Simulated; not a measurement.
Molecule: CH₈ClNSi₂, net charge 0, singlet state. SMILES: C[SiH](Cl)N[SiH3]
Structure (B3LYP-D3(BJ)/def2-TZVP minimum search):
```
N
H 1 1.0121
Si 1 1.7175 2 113.86
Si 1 1.7354 2 115.04 3 167.18
H 3 1.4760 1 107.47 2 -24.70
H 4 1.4779 1 107.34 2 -178.44
H 4 1.4823 6 109.61 1 120.16
H 4 1.4825 6 109.26 7 117.87
C 3 1.8566 5 113.03 1 124.16
H 9 1.0905 3 111.19 5 176.61
H 9 1.0911 10 107.94 3 120.83
H 9 1.0919 10 108.47 11 117.56
Cl 3 2.0880 5 105.68 1 -119.20
```

Property: atomisation energy (electronic, to ground-state atoms), in eV. Correlated levels leave the core frozen unless marked. Open shells are spin-unrestricted. No spin-orbit coupling. Non-relativistic. The coupled-cluster limit lacks core correlation, which all-electron functionals hold. CBS marks a two-point X^-3 extrapolation of the correlation energy; Hartree-Fock from the larger set.

```tsv
level	program	atomisation energy (eV)
HF/STO-3G	unnamed code	43.37
HF/cc-pV(D+d)Z	unnamed code	33.66
HF/aug-cc-pV(T+d)Z	unnamed code	34.63
B3LYP-D3(BJ)/def2-TZVPD	unnamed code + dftd3	46.30
B3LYP-D4/def2-TZVPD	unnamed code + dftd4	46.23
PBE0/def2-SVP	unnamed code	45.42
PBE0-D3(BJ)/def2-TZVPD	unnamed code + dftd3	46.00
```

Problem. What does CCSD(T)/CBS(cc-pV(T+d)Z,cc-pV(Q+d)Z) give?

Solution. 46.43 eV, so PBE0-D3(BJ)/def2-TZVPD differs from it by -0.43 eV.
